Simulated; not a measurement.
Reactions of `[OH][Hf]([OH])([Cl])[Cl]`.

Isolated molecules relaxed with PBE0-D4/def2-TZVP; ΔE leaves out vibrations. CBS: MP2 limit from def2 TZ/QZ plus the TZ coupled-cluster correction, frozen cores. This one scheme is used for every species. Functionals use def2-TZVPP. Elements past krypton have def2 core potentials. For Ge, Hf, Sc, Se outer-core shells are correlated without core-valence functions, which leaves a few kJ/mol of doubt a bond. Scalar relativity is left out up to krypton. Each species was taken in one conformer, which may not be the lowest.

```
                                                                                                 reaction  r2SCAN-D4 (eV)  CCSD/CBS(def2) (eV)  B2PLYP (eV)  CCSD(T)/CBS(def2) (eV)
                     `[OH][Hf]([OH])([Cl])[Cl]` + `C#C[SiH2]F` → `[OH][Hf]([F])([Cl])[Cl]` + `C#C[SiH2]O`           -0.06                 0.03        -0.02                    0.02
                         `[OH][Hf]([OH])([Cl])[Cl]` + `OB(O)Cl` → `[OH][Hf]([OH])([OH])[Cl]` + `OB(Cl)Cl`            0.89                 0.89         0.88                    0.88
      `[OH][Hf]([OH])([Cl])[Cl]` + `[CH3][Sc]([F])[F]` → `[OH][Hf]([OH])([F])[Cl]` + `[CH3][Sc]([F])[Cl]`           -0.08                -0.09        -0.06                   -0.07
                          `[OH][Hf]([OH])([Cl])[Cl]` + `CNCC#CS` → `C[NH][Hf]([OH])([Cl])[Cl]` + `OCC#CS`            0.88                 0.95         0.90                    0.93
                   `[OH][Hf]([OH])([Cl])[Cl]` + `CC[SiH](O)F` → `[OH][Hf]([F])([Cl])[Cl]` + `CC[SiH](O)O`           -0.03                 0.06         0.01                    0.04
`[OH][Hf]([OH])([Cl])[Cl]` + `[CH3][GeH]([F])[SeH]` → `[OH][Hf]([Cl])([Cl])[SeH]` + `[CH3][GeH]([OH])[F]`            0.57                 0.57         0.56                    0.54
```

Largest T1 diagnostic: 0.016, for `[CH3][Sc]([F])[F]`.

Wall times of runs on species here (5 to 13 atoms): PBE0-D4/def2-TZVPP single point (18 runs), 1.8 to 10 s each on 2 to 4 threads, plus one NVIDIA H100 GPU for one of the runs; PBE0-D4/def2-TZVP vibrational analysis (17 runs), 54 s to 4.4 min each on 2 to 4 threads, plus one NVIDIA H100 GPU for one of the runs. They ran on various AMD EPYC and Arm Neoverse processors (where recorded). Some hosts and some GPUs were shared with other jobs. The program was a development build.
